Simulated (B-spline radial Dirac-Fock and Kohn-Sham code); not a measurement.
**X-ray scattering factor of Rh³⁸⁺**

System: the Rh³⁸⁺ ion, [He] 2s2 2p3.

The run's input, task.json:

```json
{"items": [{
  "Z": 45,
  "q": 38,
  "cfg": [[1, 0, 2], [2, 0, 2], [2, 1, 3]],
  "A": 103,
  "rrms": 4.4945,
  "do": ["scatter"],
  "s": [0.0, 0.08, 0.1, 0.13, 0.16, 0.19, 0.24, 0.29, 0.36, 0.44, 0.54, 0.66, 0.81, 1.0, 1.23, 1.51, 1.86, 2.28, 2.81, 3.45, 4.24, 5.21, 6.41],
  "pz": [0, 0.1, 0.2, 0.3, 0.4, 0.5, 0.6, 0.8, 1.0, 1.2, 1.4, 1.6, 1.8, 2.0, 2.5, 3.0, 4.0, 5.0, 7.0, 10.0, 15.0, 20.0, 30.0, 40.0, 60.0, 100.0],
  "hv_scatter": [1000, 5000, 8047.8, 20000, 30000, 50000, 200000, 500000]
}]}
```

Launch: `python xray_run.py task.json out`

Model: Dirac-Fock orbitals of the configuration average with a finite nucleus. Program: a radial finite-basis atomic code. f₀ is the Fourier transform of the spherical electron density, S the Waller-Hartree incoherent function, and s = sin θ/λ. The electron scattering factor follows from the Mott-Bethe formula f_e = 0.023934 Å⁻¹·(Z − f₀)/s².

```tsv
s (Å⁻¹)	f₀	S	f_e (Å)
0	7.000	0.000	–
0.08	6.995	0.006	142.125
0.1	6.993	0.010	90.966
0.13	6.988	0.016	53.833
0.16	6.982	0.024	35.544
0.19	6.975	0.034	25.211
0.24	6.960	0.055	15.807
0.29	6.941	0.080	10.831
0.36	6.909	0.123	7.034
0.44	6.865	0.182	4.714
0.54	6.799	0.271	3.136
0.66	6.702	0.399	2.104
0.81	6.558	0.588	1.402
1	6.343	0.865	0.925
1.23	6.041	1.245	0.616
1.51	5.627	1.745	0.413
1.86	5.071	2.383	0.276
2.28	4.398	3.102	0.187
2.81	3.612	3.864	0.125
3.45	2.835	4.541	0.085
4.24	2.162	5.082	0.057
5.21	1.678	5.488	0.038
6.41	1.371	5.827	0.025
```

f₀ starts at the number of electrons, 7, and has fallen to half at s ≈ 2.90 Å⁻¹. The sum of ⟨r²⟩ over the electrons is 0.09576 bohr². For an ion f_e diverges as s goes to zero, because of the net charge.

Values without a named source are computed, but for edge energies of neutral atoms, which are taken from tables.
